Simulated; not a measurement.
The numbers below are computed, except where a source is named.
The mean radii <r> (bohr) of the occupied orbitals of an atom or ion are listed with their occupations. Code: a radial shooting solver on a logarithmic mesh with Libxc functionals. Model: Dirac Kohn-Sham, PBE, spin-unpolarised, spherical densities, finite nucleus; Fermi nuclear charge, rms radius of each element as measured or else 0.836 A^(1/3) + 0.57 fm.

| orbital | occ. | <r> |
|---|---|---|
| 1s1/2 | 2 | 0.01554 |
| 2s1/2 | 2 | 0.06468 |
| 2p1/2 | 2 | 0.05291 |
| 2p3/2 | 4 | 0.06208 |
| 3s1/2 | 2 | 0.1681 |
| 3p1/2 | 2 | 0.1587 |
| 3p3/2 | 4 | 0.1754 |
| 3d3/2 | 4 | 0.1521 |
| 3d5/2 | 6 | 0.1571 |
| 4s1/2 | 2 | 0.3700 |
| 4p1/2 | 2 | 0.3704 |
| 4p3/2 | 4 | 0.4052 |
| 4d3/2 | 4 | 0.4079 |
| 4d5/2 | 6 | 0.4189 |
| 4f5/2 | 6 | 0.4261 |
| 5s1/2 | 2 | 0.8104 |
| 4f7/2 | 8 | 0.4321 |
| 5p1/2 | 2 | 0.8596 |
| 5p3/2 | 4 | 0.9471 |
| 5d3/2 | 4 | 1.152 |
| 5d5/2 | 6 | 1.192 |
| 6s1/2 | 2 | 2.028 |
| 6p1/2 | 2 | 2.427 |
| 6p3/2 | 1 | 2.742 |

Name the element and its charge. Open shells, if any, fill j = l - 1/2 first.

Answer. Z = 84, polonium, charge +1: Po+ in [Hg] 6p3. The 1s radius gives Z: for a bare nucleus <r> = (2 gamma + 1)/(2Z) with gamma = sqrt(1 - (Z/c)^2), 0.01536 bohr for Z = 84, and screening makes it slightly larger (0.01554 here). The occupations add up to 83, and the charge is Z minus that.

Cost: the run behind this needed 0.14 s (wall time) on one thread (processor not recorded).
